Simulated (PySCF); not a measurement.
## Orbital levels and atomic charges

System: C14H14O4S2 (non-ionic photoacid generator), SMILES Cc1ccc(S(=O)(=O)S(=O)(=O)c2ccc(C)cc2)cc1.

Cartesian coordinates (Å):
```
  1 C     6.243    0.614    0.107
  2 C     4.778    0.459    0.369
  3 C     3.970    1.581    0.540
  4 C     2.618    1.445    0.796
  5 C     2.088    0.175    0.892
  6 S     0.327   -0.003    1.031
  7 O    -0.028   -1.294    1.562
  8 O    -0.265    1.153    1.653
  9 S    -0.327    0.003   -1.033
 10 O     0.267   -1.155   -1.649
 11 O     0.024    1.292   -1.570
 12 C    -2.088   -0.176   -0.892
 13 C    -2.618   -1.446   -0.795
 14 C    -3.971   -1.581   -0.541
 15 C    -4.778   -0.459   -0.368
 16 C    -6.243   -0.612   -0.106
 17 C    -4.206    0.809   -0.458
 18 C    -2.855    0.957   -0.713
 19 C     2.856   -0.958    0.712
 20 C     4.207   -0.808    0.458
 21 H     6.786    0.632    1.053
 22 H     6.623   -0.218   -0.480
 23 H     6.448    1.545   -0.415
 24 H     4.405    2.567    0.464
 25 H     1.970    2.297    0.927
 26 H    -1.971   -2.298   -0.925
 27 H    -4.407   -2.567   -0.466
 28 H    -6.448   -1.542    0.418
 29 H    -6.787   -0.633   -1.051
 30 H    -6.622    0.221    0.480
 31 H    -4.824    1.683   -0.318
 32 H    -2.386    1.925   -0.781
 33 H     2.387   -1.926    0.779
 34 H     4.826   -1.682    0.319
```

Method: CAM-B3LYP/6-31G*, gas phase, PySCF, fitting set def2-universal-JFIT up to Ne and JKFIT beyond, grid level 1.

(1) Give the orbital energies near the gap.

(2) Give the partial charges of the non-hydrogen atoms.

Results:

(1) 
```json
{"orbital": "HOMO-4", "eV": "-9.01"}
{"orbital": "HOMO-3", "eV": "-8.92"}
{"orbital": "HOMO-2", "eV": "-8.90"}
{"orbital": "HOMO-1", "eV": "-8.85"}
{"orbital": "HOMO", "eV": "-8.63"}
{"orbital": "LUMO", "eV": "-0.63"}
{"orbital": "LUMO+1", "eV": "0.49"}
{"orbital": "LUMO+2", "eV": "0.74"}
{"orbital": "LUMO+3", "eV": "0.77"}
```

(2) 
```csv
atom,Mulliken,IAO,Hirshfeld
C1,-0.53,-0.41,-0.09
C2,0.17,0.05,0.04
C3,-0.17,-0.15,-0.04
C4,-0.11,-0.11,-0.02
C5,-0.19,-0.25,-0.03
S6,0.95,1.80,0.47
O7,-0.51,-0.88,-0.32
O8,-0.51,-0.88,-0.32
S9,0.95,1.80,0.47
O10,-0.51,-0.88,-0.32
O11,-0.51,-0.88,-0.32
C12,-0.19,-0.25,-0.03
C13,-0.11,-0.11,-0.02
C14,-0.17,-0.15,-0.04
C15,0.17,0.05,0.04
C16,-0.52,-0.41,-0.09
C17,-0.17,-0.15,-0.04
C18,-0.11,-0.11,-0.02
C19,-0.11,-0.11,-0.02
C20,-0.17,-0.15,-0.04
```

Run time: the TDDFT CAM-B3LYP/6-31G* run behind this (34 atoms in its input) took 7.4 min on one thread of Arm Neoverse N1, with a peak memory of 0.69 GiB. The host was shared with other jobs.
